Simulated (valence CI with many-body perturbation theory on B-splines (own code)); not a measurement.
# Th LXXXVI: electric-dipole lines

Method: configuration interaction combined with many-body perturbation theory (CI+MBPT): three valence electrons over a frozen Dirac-Fock core [He], a basis of 11 s, 11 p, 9 d, 7 f, 5 g, 2 h, 1 i functions for each j, with the one-electron correlation potential Σ1 (screened to all orders), the two-electron term Σ2, the three-electron term Σ3, Breit, model QED; selected single and double excitations, second order for the rest (own B-spline code, finite nucleus).

No measured spectrum was set against this ion. As an estimate, large intervals hold to a few tenths of a per cent, small ones and those within an open d or f shell to about a per cent.

Lines 51 to 100 of 269 in falling wavelength, among levels below 23108 eV, chosen from the strongest by gf and those to the six lowest levels. Wavelengths and rates use the calculated energies. Electric multipoles are in the length gauge, E1 and E2 with the static RPA response of the core. Weak lines are less certain than strong ones. Lines between different terms over intervals too small for the method are left out, as are lines whose strength nearly cancels. The highest levels of a list are the least certain.

Levels are named by their leading jj configuration (3d3/2^4 stands for four electrons in 3d with j = 3/2), which in mixed levels can hold well under half, so a name can repeat and another be missing. Letters in brackets count levels of one name in rising energy.

```
λ vac (Å)                          Upper                       Lower   A (s⁻¹)  S (a.u.) with core polarisation  S without
    10.32          (2p1/2^2 3p3/2) J=3/2          (2p1/2^2 3s) J=1/2  9.86e+12                         2.14e-02   2.14e-02
    10.30  (2p1/2 2p3/2 3p3/2) J=5/2 [b]  (2p1/2 2p3/2 3s) J=3/2 [b]  5.16e+12                         1.67e-02   1.67e-02
    10.29     (2s 2p3/2 3p3/2) J=3/2 [b]     (2s 2p3/2 3s) J=3/2 [b]  5.04e+12                         1.08e-02   1.08e-02
    10.28     (2s 2p1/2 3p3/2) J=3/2 [a]     (2s 2p1/2 3s) J=1/2 [a]  1.03e+13                         2.22e-02   2.22e-02
    10.27         (2s 2p1/2 3p3/2) J=5/2         (2s 2p1/2 3s) J=3/2  1.06e+13                         3.41e-02   3.41e-02
    10.27             (2s^2 3p3/2) J=3/2             (2s^2 3s) J=1/2  1.13e+13                         2.41e-02   2.41e-02
    10.24  (2p1/2 2p3/2 3p3/2) J=3/2 [b]      (2p1/2 2p3/2 3s) J=1/2  3.74e+12                         7.93e-03   7.93e-03
    10.21  (2p1/2 2p3/2 3p3/2) J=5/2 [b]      (2p1/2 2p3/2 3s) J=5/2  5.40e+12                         1.70e-02   1.70e-02
    10.19     (2s 2p3/2 3p3/2) J=3/2 [b]         (2s 2p3/2 3s) J=1/2  6.44e+12                         1.35e-02   1.35e-02
    10.19     (2s 2p1/2 3p3/2) J=3/2 [b]         (2s 2p1/2 3s) J=3/2  5.23e+12                         1.09e-02   1.09e-02
    10.15     (2s 2p3/2 3p3/2) J=1/2 [b]         (2s 2p3/2 3s) J=1/2  9.31e+12                         9.60e-03   9.61e-03
    10.13  (2p1/2 2p3/2 3p3/2) J=3/2 [b]  (2p1/2 2p3/2 3s) J=3/2 [a]  4.07e+12                         8.35e-03   8.35e-03
    10.07     (2s 2p3/2 3p3/2) J=5/2 [a]         (2s 2p3/2 3s) J=5/2  6.40e+12                         1.93e-02   1.94e-02
    10.01  (2p1/2 2p3/2 3p3/2) J=1/2 [b]  (2p1/2 2p3/2 3s) J=3/2 [b]  8.99e+12                         8.90e-03   8.90e-03
    3.778             (2s^2 2p3/2) J=3/2          (2s 2p1/2^2) J=1/2  3.93e+11                         4.18e-05   4.19e-05
    3.142     (2s 2p1/2 2p3/2) J=3/2 [a]          (2s^2 2p1/2) J=1/2  9.05e+11                         5.54e-05   5.55e-05
    3.127             (2s 2p3/2^2) J=5/2          (2s^2 2p3/2) J=3/2  2.14e+13                         1.94e-03   1.94e-03
    3.100          (2p1/2 2p3/2^2) J=3/2      (2s 2p1/2 2p3/2) J=1/2  5.50e+13                         3.24e-03   3.24e-03
    3.084          (2p1/2 2p3/2^2) J=5/2  (2s 2p1/2 2p3/2) J=3/2 [b]  6.79e+13                         5.89e-03   5.90e-03
    3.073  (2p1/2 2p3/2 3d5/2) J=3/2 [a]      (2s 2p1/2 3d5/2) J=3/2  3.49e+13                         2.00e-03   2.00e-03
    3.073  (2p1/2 2p3/2 3d5/2) J=5/2 [a]  (2s 2p1/2 3d5/2) J=5/2 [b]  2.88e+13                         2.47e-03   2.47e-03
    3.070                (2p3/2^3) J=3/2          (2s 2p3/2^2) J=3/2  1.38e+14                         7.86e-03   7.86e-03
    3.070     (2p1/2 2p3/2 3s) J=3/2 [b]     (2s 2p1/2 3s) J=1/2 [b]  5.16e+13                         2.94e-03   2.95e-03
    3.068  (2p1/2 2p3/2 3d3/2) J=5/2 [a]      (2s 2p1/2 3d3/2) J=5/2  3.57e+13                         3.05e-03   3.06e-03
    3.068      (2p1/2 2p3/2 3d5/2) J=9/2      (2s 2p1/2 3d5/2) J=7/2  5.77e+13                         8.22e-03   8.23e-03
    3.067      (2p1/2 2p3/2 3p3/2) J=7/2      (2s 2p1/2 3p3/2) J=5/2  6.08e+13                         6.93e-03   6.94e-03
    3.057  (2p1/2 2p3/2 3d5/2) J=5/2 [b]      (2s 2p1/2 3d5/2) J=3/2  2.55e+13                         2.15e-03   2.16e-03
    3.057     (2s 2p3/2 3d5/2) J=7/2 [b]          (2s^2 3d5/2) J=5/2  7.80e+13                         8.80e-03   8.81e-03
    3.057  (2p1/2 2p3/2 3d3/2) J=5/2 [b]  (2s 2p1/2 3d3/2) J=3/2 [b]  5.66e+13                         4.79e-03   4.79e-03
    3.056     (2s 2p3/2 3p3/2) J=5/2 [b]          (2s^2 3p3/2) J=3/2  8.83e+13                         7.46e-03   7.47e-03
    3.056      (2p1/2 2p3/2 3d3/2) J=7/2      (2s 2p1/2 3d3/2) J=5/2  5.84e+13                         6.58e-03   6.58e-03
    3.056      (2p1/2 2p3/2 3p1/2) J=5/2      (2s 2p1/2 3p1/2) J=3/2  6.69e+13                         5.65e-03   5.66e-03
    3.054  (2p1/2 2p3/2 3d5/2) J=7/2 [a]  (2s 2p1/2 3d5/2) J=5/2 [a]  4.79e+13                         5.39e-03   5.39e-03
    3.054  (2p1/2 2p3/2 3p1/2) J=3/2 [b]  (2s 2p1/2 3p1/2) J=1/2 [b]  6.67e+13                         3.75e-03   3.75e-03
    3.053  (2p1/2 2p3/2 3d5/2) J=7/2 [b]  (2s 2p1/2 3d5/2) J=5/2 [b]  2.95e+13                         3.32e-03   3.32e-03
    3.053  (2p1/2 2p3/2 3p3/2) J=5/2 [a]  (2s 2p1/2 3p3/2) J=3/2 [a]  4.56e+13                         3.84e-03   3.84e-03
    3.049     (2s 2p3/2 3d3/2) J=3/2 [b]          (2s^2 3d3/2) J=3/2  9.08e+13                         5.08e-03   5.08e-03
    3.046     (2s 2p3/2 3d3/2) J=5/2 [b]          (2s^2 3d3/2) J=3/2  7.99e+13                         6.68e-03   6.69e-03
    3.045  (2p1/2 2p3/2 3p3/2) J=5/2 [b]  (2s 2p1/2 3p3/2) J=3/2 [b]  3.35e+13                         2.80e-03   2.80e-03
    3.045         (2s 2p3/2 3p1/2) J=1/2          (2s^2 3p1/2) J=1/2  9.30e+13                         2.59e-03   2.59e-03
    3.044         (2p1/2 2p3/2 3s) J=5/2         (2s 2p1/2 3s) J=3/2  6.60e+13                         5.52e-03   5.52e-03
    3.044     (2s 2p3/2 3p1/2) J=3/2 [b]          (2s^2 3p1/2) J=1/2  9.06e+13                         5.05e-03   5.05e-03
    3.044            (2s 2p3/2 3s) J=1/2             (2s^2 3s) J=1/2  9.30e+13                         2.59e-03   2.59e-03
    3.043  (2p1/2 2p3/2 3d5/2) J=3/2 [b]  (2s 2p1/2 3d5/2) J=5/2 [b]  4.88e+13                         2.71e-03   2.72e-03
    3.042  (2p1/2 2p3/2 3d5/2) J=7/2 [b]      (2s 2p1/2 3d5/2) J=7/2  3.44e+13                         3.83e-03   3.83e-03
    3.041     (2s 2p3/2 3d5/2) J=5/2 [b]          (2s^2 3d5/2) J=5/2  8.49e+13                         7.07e-03   7.08e-03
    3.041  (2p1/2 2p3/2 3d3/2) J=5/2 [a]  (2s 2p1/2 3d3/2) J=3/2 [a]  2.90e+13                         2.42e-03   2.42e-03
    3.040  (2p1/2 2p3/2 3d3/2) J=3/2 [a]  (2s 2p1/2 3d3/2) J=3/2 [a]  5.27e+13                         2.92e-03   2.92e-03
    3.040     (2s 2p3/2 3d5/2) J=3/2 [b]          (2s^2 3d5/2) J=5/2  8.91e+13                         4.94e-03   4.95e-03
    3.040  (2p1/2 2p3/2 3p1/2) J=3/2 [a]  (2s 2p1/2 3p1/2) J=1/2 [a]  3.88e+13                         2.15e-03   2.15e-03
```

Timing: the run behind this took 96 s of wall time on one thread of Arm Neoverse V2. The host was shared with other jobs, which can slow a run.
